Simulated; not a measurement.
CBrF3, charge +1, doublet, at the geometry of the source list (a state made from the parent by changing its charge; the spin is typed, not shown lowest).

Here is a job for the program.
Input:
```yaml
crystal:
  periodic: [false, false, false]
  atoms:
    - {symbol: F, position_ang: [-0.58660000, -0.60490000, -1.07020000]}
    - {symbol: C, position_ang: [-0.11260000, 0.00460000, -0.00080000]}
    - {symbol: F, position_ang: [-0.60050000, -0.58490000, 1.07350000]}
    - {symbol: F, position_ang: [-0.51680000, 1.26010000, -0.01510000]}
    - {symbol: Br, position_ang: [1.81660000, -0.07500000, 0.01250000]}
basis:
  gaussian:
    orbitals: STO-3G
hamiltonian:
  xc: b3lyp
total_charge: 1
magnetization: {spin_polarized: true, initial_magnetization: 1}
```

Question: What number of basis functions does B3LYP/STO-3G run with an electronic-structure code give?

Answer: 38

Question: Give the total energy at the level B3LYP/STO-3G.

Answer: -2878.4383 Eh

Question: What <S^2> does B3LYP/STO-3G give?

Answer: 0.751
